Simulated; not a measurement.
Program: an electronic-structure code. Geometries: PBE0-D4/def2-TZVP. ΔE: electronic, gas phase. CCSD(T)/CBS adds triple-zeta CCSD(T) − MP2 to the extrapolated MP2 energy (def2 sets, frozen cores). Double bonds are as drawn, so ΔE can hold a change between cis and trans. DFT in def2-TZVPP. B3LYP here is the variant with VWN-RPA as its local correlation; programs differ in this. Scalar relativity is left out up to krypton. One conformer a species, not always the lowest.

Reaction (formal exchange of groups at a B–Zn bond): `[BH2][Zn][CH2]C` + `C/C(Cl)=C\Cl` → `B/C(C)=C/Cl` + `C[CH2][Zn][Cl]`

`[BH2][Zn][CH2]C`:

```xyz
11

B     2.374   -1.760   -0.680
Zn    0.759   -0.460   -0.545
C    -0.767    0.772   -0.415
C    -1.416    0.869    0.966
H     3.354   -1.656    0.006
H     2.407   -2.680   -1.451
H    -0.427    1.764   -0.736
H    -1.514    0.467   -1.157
H    -1.805   -0.096    1.305
H    -0.708    1.209    1.728
H    -2.257    1.571    0.979
```

`C/C(Cl)=C\Cl`:

Cartesian coordinates in Å:
```
C -0.134 0.750 0.873
C -0.399 -0.166 -0.261
Cl -2.068 -0.316 -0.704
C 0.478 -0.872 -0.964
Cl 2.168 -0.842 -0.660
H 0.932 0.793 1.092
H -0.492 1.756 0.638
H -0.669 0.413 1.765
H 0.185 -1.517 -1.780
```

`B/C(C)=C/Cl`:

```xyz
11

B    -1.374   -0.845    0.188
C    -0.056   -0.070    0.093
C     0.388    0.686   -1.122
C     0.690   -0.120    1.209
Cl    2.208    0.655    1.384
H    -1.647   -1.423    1.201
H    -2.134   -0.882   -0.736
H    -0.354    0.619   -1.916
H     0.554    1.743   -0.892
H     1.337    0.298   -1.504
H     0.387   -0.660    2.097
```

`C[CH2][Zn][Cl]`:

```xyz
9

C     0.935    0.024   -0.725
C    -0.545    0.072   -0.358
Zn   -0.932   -0.112    1.534
Cl   -1.350   -0.313    3.594
H     1.078    0.133   -1.806
H     1.400   -0.922   -0.434
H     1.504    0.823   -0.244
H    -0.993    1.015   -0.686
H    -1.096   -0.720   -0.875
```

(1) Is it downhill or uphill in electronic energy at CCSD(T)/CBS, and by how much? (Estimate.)

(2) What do these levels give: PBE-D4, PBE0-D4, B3LYP-D4, ωB97M-V, PBE0, B3LYP, HF/def2-TZVPP, MP2/def2-TZVPP, CCSD/def2-TZVPP, MP2/def2-QZVPP, SCS-MP2/def2-QZVPP, HF/CBS(def2)? (An estimate is asked.)

Largest T1 diagnostic among the species: 0.013.

Answers

(1) The calculation gave: Downhill: ΔE = -64.5 kcal/mol.

(2) The program gave: PBE-D4 -61.6, PBE0-D4 -63.4, B3LYP-D4 -64.1, ωB97M-V -63.4, PBE0 -63.5, B3LYP -64.2, HF/def2-TZVPP -70.0, MP2/def2-TZVPP -65.0, CCSD/def2-TZVPP -64.0, MP2/def2-QZVPP -65.8, SCS-MP2/def2-QZVPP -65.1, HF/CBS(def2) -70.6 kcal/mol.

In def2-TZVPP, CCSD(T) changes the Hartree–Fock value by +6.6 kcal/mol (the triples alone add +0.6 kcal/mol) and MP2 by +5.0 kcal/mol. From PBE to PBE0 (25 % exact exchange), in def2-TZVPP and without D4, ΔE moves by −1.9 kcal/mol.

Wall-clock times of runs on species here (9 to 11 atoms): PBE-D4/def2-TZVPP single point (4 runs), 1.6 to 3.6 s each; B3LYP-D4/def2-TZVPP single point (4 runs), 3.1 to 7 s each; B97M-V/def2-TZVPP single point, 6.5 s; MP2/def2-QZVPP single point (2 runs), 17 to 36 s each; PBE0-D4/def2-TZVP relaxation (4 runs), 12 to 50 s each; CCSD(T)/def2-TZVPP single point (2 runs), 43 s to 2.8 min each. They ran on 4 threads of various Arm Neoverse and Intel Xeon processors. The hosts were shared with other jobs. The program was a development build.
